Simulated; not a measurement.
Q: The mean radii <r> (bohr) of the occupied orbitals of an atom or ion are listed with their occupations. Calculated with a radial shooting solver on a logarithmic mesh with Libxc functionals: scalar-relativistic Kohn-Sham, PBEsol, spin-polarised, spherical densities, finite nucleus; Fermi nuclear charge, rms radius of each element as measured or else 0.836 A^(1/3) + 0.57 fm.

| orbital | occ. | <r> |
|---|---|---|
| 1s down | 1 | 0.01220 |
| 1s up | 1 | 0.01220 |
| 2s up | 1 | 0.05116 |
| 2s down | 1 | 0.05116 |
| 2p up | 3 | 0.04873 |
| 2p down | 3 | 0.04873 |
| 3s up | 1 | 0.1322 |
| 3s down | 1 | 0.1322 |
| 3p up | 3 | 0.1382 |
| 3p down | 3 | 0.1382 |
| 3d up | 5 | 0.1262 |
| 3d down | 5 | 0.1262 |
| 4s up | 1 | 0.2838 |
| 4s down | 1 | 0.2838 |
| 4p up | 3 | 0.3088 |
| 4p down | 3 | 0.3088 |
| 4d up | 5 | 0.3188 |
| 4d down | 5 | 0.3188 |
| 4f up | 7 | 0.3083 |
| 4f down | 7 | 0.3082 |
| 5s up | 1 | 0.5696 |
| 5s down | 1 | 0.5694 |
| 5p up | 3 | 0.6371 |
| 5p down | 3 | 0.6367 |
| 5d up | 5 | 0.7111 |
| 5d down | 5 | 0.7108 |
| 6s up | 1 | 1.059 |
| 6s down | 1 | 1.060 |
| 5f up | 1 | 0.8220 |

Name the element and its charge. Open shells, if any, are filled with parallel spins first.

A: Z = 99, einsteinium, charge +18: Es18+ in [Hg] 5f1. The 1s radius gives Z: for a bare nucleus <r> = (2 gamma + 1)/(2Z) with gamma = sqrt(1 - (Z/c)^2), 0.01203 bohr for Z = 99, and screening makes it slightly larger (0.01220 here). The occupations add up to 81, and the charge is Z minus that.

Time and hardware: the calculation behind this took 0.29 s on one thread (processor not recorded).
